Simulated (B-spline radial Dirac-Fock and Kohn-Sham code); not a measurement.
## Cm⁴⁺ 4p1/2: cross section and angular parameters

System: Cm⁴⁺, [Rn] 5f6; threshold 1538.0 eV (orbital energy of the model). These are calculated numbers from a radial finite-basis atomic code; the model is Dirac-Hartree-Slater photoionisation with a Latter tail; cross sections with all multipoles, angular parameters from the dipole term and its interference with E2.

Input of the calculation (task.json; shells as n, l, electrons):

```json
{"items": [{
  "Z": 96,
  "q": 4,
  "cfg": [[1, 0, 2], [2, 0, 2], [2, 1, 6], [3, 0, 2], [3, 1, 6], [3, 2, 10], [4, 0, 2], [4, 1, 6], [4, 2, 10], [4, 3, 14], [5, 0, 2], [5, 1, 6], [5, 2, 10], [5, 3, 6], [6, 0, 2], [6, 1, 6]],
  "A": 247,
  "rrms": 5.8153,
  "do": "xps",
  "hv": [62.1, 64.4, 150, 159.0, 199.0, 200, 300, 307.0, 366.0, 413.0, 450.0, 556.0, 755.0, 790.0, 800, 1150.0, 1480.0, 1500.0, 2000, 2220.0, 2790.0, 4540.0, 5150.0, 5410.0, 5414.7, 8120.0, 9251.7, 10700.0, 12000]
}]}
```

Launch: `python xray2_run.py task.json out`

For linearly polarised light dσ/dΩ = σ/(4π) [1 + β P₂(cos θ) + (δ + γ cos²θ) sin θ cos φ], with θ from the polarisation vector and φ the angle between the beam and the projection of the electron momentum on the plane normal to the polarisation.

```
hν (eV)  σ (kb)      β      γ       δ
   2000    17.6  0.764  0.636   0.120
   2220    16.6  1.010  0.787   0.072
   2790    14.0  1.337  0.756   0.017
   4540    8.10  1.617  0.261  -0.011
   5150    6.79  1.646  0.154  -0.013
   5410    6.32  1.655  0.120  -0.013
 5414.7    6.31  1.655  0.119  -0.013
   8120    3.34  1.681  0.017  -0.013
 9251.7       ?      ?      ?       ?
  10700    2.03  1.667  0.139  -0.010
  12000    1.64  1.656  0.231  -0.008
```

**Question.** Give the values at Ga Kα (9251.7 eV).

**Answer.** σ = 2.66 kb, β = 1.677, γ = 0.056, δ = -0.012.
